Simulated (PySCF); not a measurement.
How do the members of this family differ from one of them?

PySCF, CAM-B3LYP/def2-SVPD, density fitting, gas phase; each molecule at its own PBE0-D3(BJ)/def2-SVP geometry, one conformer. Singlet excitations by full TDDFT with frozen cores and triplets by Tamm–Dancoff TDDFT. 

Reference: `C[CH2][Sn]([F])([F])[F]`, with HOMO energy -11.01 eV, LUMO energy -1.15 eV, lowest singlet excitation 6.95 eV, lowest triplet excitation 5.48 eV, mean polarisability 59.9 au and dipole moment 5.50 D.

Changes against it:

```json
{"molecule": "C[CH2][Sn]([NH]C)([NH]C)[NH]C", "Δ HOMO energy (eV)": "+3.59", "Δ LUMO energy (eV)": "+1.87", "Δ lowest singlet excitation (eV)": "-1.80", "Δ lowest triplet excitation (eV)": "-0.80", "Δ mean polarisability (au)": "+66.2", "Δ dipole moment (D)": "-4.29"}
{"molecule": "C[CH2][Sn]([SiH3])([SiH3])[SiH3]", "Δ HOMO energy (eV)": "+2.43", "Δ LUMO energy (eV)": "+1.66", "Δ lowest singlet excitation (eV)": "-0.80", "Δ lowest triplet excitation (eV)": "-0.03", "Δ mean polarisability (au)": "+106.5", "Δ dipole moment (D)": "-4.55"}
{"molecule": "C[CH2][Sn]([I])([I])[I]", "Δ HOMO energy (eV)": "+2.21", "Δ LUMO energy (eV)": "-0.86", "Δ lowest singlet excitation (eV)": "-3.12", "Δ lowest triplet excitation (eV)": "-1.98", "Δ mean polarisability (au)": "+119.1", "Δ dipole moment (D)": "-2.74"}
{"molecule": "C=[CH][Sn]([CH]=C)([CH]=C)[CH2]C", "Δ HOMO energy (eV)": "+2.56", "Δ LUMO energy (eV)": "+1.85", "Δ lowest singlet excitation (eV)": "-0.99", "Δ lowest triplet excitation (eV)": "-1.23", "Δ mean polarisability (au)": "+76.4", "Δ dipole moment (D)": "-5.17"}
```

Rows whose labels were lost:

```csv
row,Δ HOMO energy (eV),Δ LUMO energy (eV),Δ lowest singlet excitation (eV),Δ lowest triplet excitation (eV),Δ mean polarisability (au),Δ dipole moment (D)
P,+0.88,+0.74,-0.64,+0.45,+60.2,+0.75
Q,+2.10,+1.27,-1.16,-0.34,+51.7,-3.85
```

Which row belongs to which of `C[CH2][Sn]([O]C)([O]C)[O]C` and `C[CH2][Sn]([N]=C=O)([N]=C=O)[N]=C=O`?

P = `C[CH2][Sn]([N]=C=O)([N]=C=O)[N]=C=O` and Q = `C[CH2][Sn]([O]C)([O]C)[O]C`. P and Q are told apart most clearly by the dipole moment (+0.75 against -3.85 D).

Which row has the smallest HOMO–LUMO gap and which the largest, and does the HOMO or the LUMO shift more there?

Smallest, counted from the reference: `C[CH2][Sn]([I])([I])[I]`, -3.07 eV (HOMO +2.21, LUMO -0.86), the larger shift being that of the HOMO. Largest: P, -0.14 eV (HOMO +0.88, LUMO +0.74), the larger shift being that of the HOMO. The gap of the reference itself lies above all of them.

Cost: 7 timed runs behind this (TDDFT CAM-B3LYP/def2-SVPD; inputs of 11 to 26 atoms) needed 85 s to 7.5 min of wall time each (median 3.5 min), on one thread of various Arm Neoverse and Intel Xeon processors. The hosts were shared with other jobs, which can slow a run.
